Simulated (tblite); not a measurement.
Torsional barriers computed with GFN2-xTB (tblite), climbing-image nudged elastic band, gas phase; electronic energies of the top image counted from the start geometry. The bands met a force threshold of 0.05 eV/Å; their tops weren't refined or checked by frequencies and can lie a kcal/mol or more above the method's true saddle points. Atom numbers follow the mapped SMILES.

Problem. Rank the forward barriers of these bands, lowest first.
A. `[CH2:1]=[CH:2]/[CH:3]=[CH:4]/[NH:5][C:6]([CH3:7])=[O:8]`: C7–C6–N5–C4 from -179° to 0°
B. `[CH3:1][CH2:2][NH:3][CH2:4][CH3:5]`: C5–C4–N3–C2 from -178° to -68°
C. `[CH:1]#[C:2][C:3](=[O:4])[NH:5][CH2:6][CH2:7][CH3:8]`: C2–C3–N5–C6 from 177° to -8°
D. `[CH3:1][O:2][c:3]1[cH:4][cH:5][c:6]([Cl:7])[se:8]1`: C4–C3–O2–C1 from 180° to 0°

Solution. B (2.2 kcal/mol), D (2.9 kcal/mol), A (17.0 kcal/mol), C (20.2 kcal/mol).

```tsv
SMILES	ends of the turned bond	barrier (kcal/mol)	end above start (kcal/mol)	dihedral at top (°)	bond at start (Å)	bond at top (Å)	Eyring rate at 298 K (s⁻¹)
CCNCC	sp3 carbon bound to nitrogen / secondary amine nitrogen	2.2	-0.1	-122	1.449	1.459	1 × 10^11
COc1ccc(Cl)[se]1	aromatic carbon bearing oxygen / aryl ether oxygen	2.9	0.5	-61	1.343	1.351	5 × 10^10
C=C/C=C/NC(C)=O	amide carbonyl carbon / amide nitrogen	17.0	-0.3	-108	1.370	1.433	2 × 10^0
C#CC(=O)NCCC	amide carbonyl carbon / amide nitrogen	20.2	-0.3	-114	1.355	1.427	1 × 10^-2
```

Rates take the electronic barrier for the free energy of activation. GFN2-xTB barriers can miss by several kcal/mol, and conformer orders can be wrong, so the ranking may change at better levels.

Run times: 4 timed runs behind this (inputs of 13 to 17 atoms) needed 5.7 to 16 s of wall time each, on one thread of Arm Neoverse N1 or Arm Neoverse V1 (where recorded). Some hosts were shared, so the times are rough.
